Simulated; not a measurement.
# Pulling the pair apart

The pair of Cl⁻ (SMILES [Cl-], atom 1) and C$_{3}$H$_{6}$ (SMILES C1CC1, atoms 2–10), both closed shells, in one local arrangement (a lower one may exist), relaxed at PBE0-D4/def2-TZVPD:

```xyz
10
angstrom
Cl -0.9132 0.8525 -2.8741
C 0.0564 0.7258 0.5882
C 0.8432 -0.4052 0.0014
C -0.5863 -0.6131 0.3963
H 0.2890 1.0456 1.5991
H -0.2482 1.4982 -0.1089
H 1.6175 -0.8639 0.6084
H 1.0325 -0.3433 -1.0643
H -1.2950 -0.6821 -0.4212
H -0.7959 -1.2149 1.2750
```

C$_{3}$H$_{6}$ is shifted rigidly along the line between the mean atom positions of the two fragments (negative: closer). Counterpoise interaction energies in kJ/mol. Program: an electronic-structure code. Basis: def2-TZVPPD. Cores are frozen in the correlated methods. B3LYP uses VWN-RPA correlation.

```tsv
shift (Å)	wB97M-V	B3LYP-D4	r2SCAN-D4
-0.36	-22.7	-21.8	-23.3
-0.18	-28.7	-28.7	-29.2
0.00	-30.1	-30.7	-30.6
0.18	-29.1	-30.2	-29.7
0.43	-25.8	-27.4	-26.5
0.90	-19.0	-20.8	-19.7
1.80	-10.1	-12.1	-10.6
3.60	-3.6	-6.0	-4.0
```

Question: What does CCSD(T) give at these shifts? (An estimate is asked for; the value comes from the calculation.)

Answer: The calculation gives: -19.4, -25.8, -27.8, -27.2, -24.6, -18.4, -9.9, -3.5 kJ/mol. For zero shift, CCSD(T) at an estimated basis limit (MP2 extrapolated from triple and quadruple zeta, plus CCSD(T) − MP2 in triple zeta) gives -30.4 kJ/mol. These are counterpoise interaction energies, counted from the two frozen fragments.

T1 diagnostic: at most 0.009.

For scale, one of the runs: CCSD(T)/def2-TZVPPD, 264 basis functions, launched by `dft run in.yaml --threads 4 --pin off --events-out ev --progress --plain --max-ram 9574MiB`. Hardware: 4 CPU threads of an Arm Neoverse V1, shared host. Wall time 2.6 min; peak host memory 6.5 GiB.
